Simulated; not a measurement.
A set of 12 reactions (redistribution), with CCSD(T)/CBS values in kJ/mol:

```json
{"reaction": "`[OH][Al]([Cl])[Br]` + `[OH][SbH2]` → `[OH][Al]([OH])[Br]` + `[Cl][SbH2]`", "ΔE": "-42.8"}
{"reaction": "`CBC[SiH2]C` + `F[Si](F)(F)[SeH]` → `C[SiH2][Si](F)(F)F` + `CBC[SeH]`", "ΔE": "99.7"}
{"reaction": "`FB(S)O[SiH3]` + `CC(C)[O][GeH2][F]` → `CC(C)OB(F)S` + `[F][GeH2][O][SiH3]`", "ΔE": "-12.6"}
{"reaction": "`[NH2][SnH2][Cl]` + `[OH][W](=[S])(=[S])[Cl]` → `[NH2][SnH2][OH]` + `[S]=[W](=[S])([Cl])[Cl]`", "ΔE": "54.9"}
{"reaction": "`C#[C][Al]([NH2])[F]` + `[CH3][Ta](=[S])([Cl])[Cl]` → `C#[C][Al]([CH3])[F]` + `[NH2][Ta](=[S])([Cl])[Cl]`", "ΔE": "-20.4"}
{"reaction": "`[NH2][GaH][Br]` + `N[SiH](O)CCl` → `[NH2][GaH][CH2]Cl` + `N[SiH](O)Br`", "ΔE": "44.1"}
{"reaction": "`C[Si](C)(O)[SiH3]` + `O[SiH2][GeH2][F]` → `C[Si](O)(O)[SiH3]` + `C[SiH2][GeH2][F]`", "ΔE": "-21.5"}
{"reaction": "`O[SiH]([SiH3])O[SiH3]` + `COB(O)OC` → `CO[SiH](O)[SiH3]` + `COB(O)O[SiH3]`", "ΔE": "23.7"}
{"reaction": "`[SiH3]OB1N[SiH2]1` + `[F][GeH]([F])[Cl]` → `ClB1N[SiH2]1` + `[F][GeH]([F])[O][SiH3]`", "ΔE": "40.2"}
{"reaction": "`[O]=[Mo]([OH])([F])([Cl])[Cl]` + `[NH2][Ge][OH]` → `[O]=[Mo]([OH])([OH])([Cl])[Cl]` + `[NH2][Ge][F]`", "ΔE": "-40.5"}
{"reaction": "`O/C=C/[SiH2]Cl` + `O=C=[N][AlH2]` → `O=C=N[SiH2]Cl` + `O/C=[CH]\\[AlH2]`", "ΔE": "44.9"}
{"reaction": "`C[NH][GeH2][OH]` + `[CH3][AlH][CH]=N` → `C[NH][GeH2][CH3]` + `N=[CH][AlH][OH]`", "ΔE": "-92.3"}
```

Calculated with an electronic-structure code (gas phase, PBE0-D4/def2-TZVP geometries, no zero-point term in ΔE). CCSD(T)/CBS is the MP2 limit (def2-TZVPP, def2-QZVPP) plus CCSD(T) − MP2 in def2-TZVPP, frozen cores. This one scheme is used for every species. Double bonds are as drawn, so ΔE can hold a change between cis and trans. DFT in def2-TZVPP. B3LYP here is the variant with VWN-RPA as its local correlation; programs differ in this. Elements past krypton have def2 core potentials. For Br, Ga, Ge, Mo, Sb, Se, Sn, Ta, W outer-core shells are correlated without core-valence functions, which leaves a few kJ/mol of doubt a bond. Scalar relativity is left out up to krypton. Each species was taken in one conformer, which may not be the lowest. Close contacts that the SMILES don't draw, and that count in the energies: Se···B 2.35 Å in `CBC[SeH]`.

Question: Give the mean, mean absolute and largest difference (level minus CCSD(T)/CBS, kJ/mol) for: PBE-D4, B3LYP-D4, ωB97M-V, B2PLYP, PBE, PBE0, HF/def2-TZVPP, SCS-MP2/def2-TZVPP, CCSD/def2-TZVPP, HF/def2-QZVPP, SCS-MP2/def2-QZVPP, HF/CBS(def2), MP2/CBS(def2), CCSD/CBS(def2). (Estimate.)

Answer: The calculation gave: 
| level | mean | mean absolute | largest |
| --- | --- | --- | --- |
| PBE-D4 | -0.2 | 6.0 | -19.8 |
| B3LYP-D4 | 1.4 | 4.1 | 8.7 |
| ωB97M-V | 2.5 | 4.1 | 12.1 |
| B2PLYP | 0.2 | 2.1 | 5.2 |
| PBE | -0.3 | 6.0 | -19.5 |
| PBE0 | 0.9 | 4.8 | 10.9 |
| HF/def2-TZVPP | 6.1 | 9.6 | 24.3 |
| SCS-MP2/def2-TZVPP | -1.2 | 2.3 | -12.2 |
| CCSD/def2-TZVPP | 0.9 | 2.1 | 6.6 |
| HF/def2-QZVPP | 6.3 | 9.8 | 22.8 |
| SCS-MP2/def2-QZVPP | -0.9 | 2.3 | -13.0 |
| HF/CBS(def2) | 6.3 | 9.9 | 22.9 |
| MP2/CBS(def2) | -2.0 | 3.2 | -19.5 |
| CCSD/CBS(def2) | 1.1 | 1.8 | 4.8 |

The largest T1 diagnostic in the set is 0.024, for `[O]=[Mo]([OH])([OH])([Cl])[Cl]` (customary mark 0.02).

CCSD(T)/CBS is a level of theory with its own doubt, and the functionals carry their triple-zeta basis error, so these figures describe this set and don't rank the functionals.

Wall times of runs on species here (4 to 16 atoms): PBE-D4/def2-TZVPP single point (48 runs), 0.8 to 10 s each on 2 to 4 threads, plus one NVIDIA H100 GPU for 4 of the runs; B3LYP-D4/def2-TZVPP single point (48 runs), 1.3 to 25 s each on 2 to 4 threads, plus one NVIDIA H100 GPU for 4 of the runs; wB97M-V/def2-TZVPP single point (48 runs), 3 to 66 s each on 2 to 4 threads, plus one NVIDIA H100 GPU for 4 of the runs; CCSD(T)/def2-QZVPP single point (3 runs), 6.5 to 24 s each on 2 threads, plus one NVIDIA H100 GPU for 2 of the runs; PBE0-D4/def2-TZVP relaxation (48 runs), 7 s to 2.6 min each on 2 to 4 threads, plus one NVIDIA H100 GPU for 7 of the runs; PBE0-D4/def2-TZVP vibrational analysis (35 runs), 16 s to 4.8 min each on 2 to 4 threads, plus one NVIDIA H100 GPU for 2 of the runs. They ran on various AMD EPYC, Arm Neoverse and Intel Xeon processors (where recorded). Some hosts and some GPUs were shared, and the program was a development build.
